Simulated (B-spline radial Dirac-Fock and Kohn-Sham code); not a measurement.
Model: Dirac-Fock ΔSCF + Breit + QED. Program: a radial atomic solver. No correlation.

**Question.** Identify the element and charge state from the binding energies below (tabulated ground configuration; the least bound level is included).

```tsv
level	binding energy (eV)
L1	25369.0
M1	7661.3
M4	5623.9
M5	5417.0
N1	3041.2
N5	2223.9
N6,7	1866.0
```

**Answer.** Am⁴⁰⁺: Z = 95 with 55 electrons, [Kr] 4d10 4f9.

**Question.** Identify the element and charge state from the binding energies below (tabulated ground configuration; the least bound level is included).

```tsv
level	binding energy (eV)
1s	184454.6
2s	42707.7
2p1/2	41696.3
3s	15956.0
3p1/2	15514.7
3p3/2	13119.7
3d	12275.9
```

**Answer.** Mt⁸⁴⁺: Z = 109 with 25 electrons, [Ar] 3d7. The hydrogen-like estimate √(E/Ry) = 116.4 for the K level lies 7.4 above Z (screening lowers it, relativity raises it); the outermost level, at 12275.9 eV, points to the charge.

Values without a named source are computed, but for edge energies of neutral atoms, which are taken from tables.
